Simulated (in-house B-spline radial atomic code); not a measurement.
The outermost shell (largest non-relativistic mean radius) with and without relativity; Dirac values are averaged over j. Computed with a radial B-spline atomic code at the basis-set limit: non-relativistic Hartree-Fock and Dirac-Hartree-Fock, averages of the configuration (point nuclei without relativity, finite nuclei with it).

| ion | configuration | outermost shell | radius non-relativistic (bohr) | radius Dirac (bohr) | radius change (%) | level non-relativistic (eV) | level Dirac (eV) | spin-orbit splitting (eV) |
| --- | --- | --- | --- | --- | --- | --- | --- | --- |
| Be3+ | 1s1 | 1s | 0.375 | 0.37489 | -0.028402 | -217.691 | -217.74 | - |
| Si3+ | [Ne] 3s1 | 3s | 1.8702 | 1.8661 | -0.21648 | -44.666 | -44.759 | - |
| P3+ | [Ne] 3s2 | 3s | 1.6962 | 1.6919 | -0.24786 | -49.883 | -50.003 | - |
| Tc3+ | [Kr] 4d4 | 4d | 1.5015 | 1.5144 | 0.85594 | -42.085 | -41.534 | 0.32498 |
| I3+ | [Kr] 4d10 5s2 5p2 | 5p | 2.1599 | 2.1349 | -1.1599 | -38.745 | -39.026 | 1.414 |
| Pb3+ | [Xe] 4f14 5d10 6s1 | 6s | 2.3941 | 2.144 | -10.446 | -36.003 | -40.832 | - |
| Np3+ | [Rn] 5f4 | 6p | 1.8392 | 1.7413 | -5.3266 | -49.872 | -53.16 | 10.803 |
| Bk3+ | [Rn] 5f8 | 6p | 1.7298 | 1.6153 | -6.6209 | -53.171 | -58.023 | 14.295 |
| Md3+ | [Rn] 5f12 | 6p | 1.6434 | 1.5146 | -7.839 | -55.944 | -62.447 | 18.447 |

Time and hardware: 18 timed runs behind this needed 0.01 to 2.2 s of wall time each (median 0.17 s), on one thread (processor not recorded).
